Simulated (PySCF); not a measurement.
H2Zn (SMILES [ZnH2]), singlet, at a GFN2-xTB geometry (such geometries of metal compounds can be far from the true shape).

PySCF was given this input:
```python
from pyscf import gto, scf, dft, solvent

mol = gto.M(
    atom='''
Zn    0.00000000    0.00000000    0.00000000
H    -0.00000000   -0.00000000   -1.49925462
H     0.00000000    0.00000000    1.49925462
''',
    basis='def2-tzvp',
    verbose=4,
)

mf = dft.RKS(mol)
mf.xc = 'm062x'
mf = mf.PCM()
mf.with_solvent.method = 'IEF-PCM'
mf.with_solvent.eps = 2.3741
mf.with_solvent.r_probe = 0.5
mf.kernel()
```

### Question
What is the computed HOMO energy (M062X/def2-TZVP, IEF-PCM(toluene) (PySCF))?

### Answer
-9.06 eV

### Question
Predict the total energy from M062X/def2-TZVP, IEF-PCM(toluene).

### Answer
-1780.5258 Eh

### Question
What HOMO-LUMO gap does M062X/def2-TZVP, IEF-PCM(toluene) give?

### Answer
9.03 eV
